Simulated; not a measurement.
H3OSiZn, SMILES `[SiH3][O][Zn]` radical. The species carries charge 0 and has multiplicity 2.

```xyz
6

Si    0.362   -0.189   -0.356
O    -0.883    0.641    0.271
Zn   -1.804    0.931    1.801
H     1.650    0.133    0.328
H     0.511    0.148   -1.799
H     0.163   -1.664   -0.245
```

Task: What are the harmonic wavenumbers in cm⁻¹ at PBE0-D4/def2-TZVP (finite differences of forces, unscaled)? (Best estimate.)

Result: the program gave: 15, 93, 448, 723, 724, 954, 959, 992, 1015, 2175, 2183, 2205.

Task: Is this a minimum?

Result: Yes, all 12 modes are real.

Task: Give the ideal-gas thermochemistry at 298.15 K and 1 bar (rigid rotor, harmonic oscillator; point group Cs, symmetry number 1).

Result: Zero-point energy 74.7 kJ/mol; H(298) − E = 90.6 kJ/mol; entropy 329.6 J/(mol·K), of which translation 167.8, rotation 103.6, vibration 52.4, electronic 5.8; G(298) − E = -7.6 kJ/mol. Modes under 100 cm⁻¹ are hindered rotations or soft bends, so the harmonic entropy is rough.

Task: And at 400, 500, 600, 800 and 1000 K?

Result: 
```tsv
T (K)	H − E (kJ/mol)	S (J/mol/K)	G − E (kJ/mol)
400	98.2	351.4	-42.3
500	106.6	370.1	-78.4
600	115.8	386.9	-116.3
800	136.1	415.9	-196.7
1000	158.0	440.3	-282.4
```

Wall times of runs on this molecule (6 atoms): PBE0-D4/def2-TZVP relaxation, 21 s; PBE0-D4/def2-TZVP vibrational analysis, 60 s. They ran on 4 threads (processor not recorded). The program was a development build.
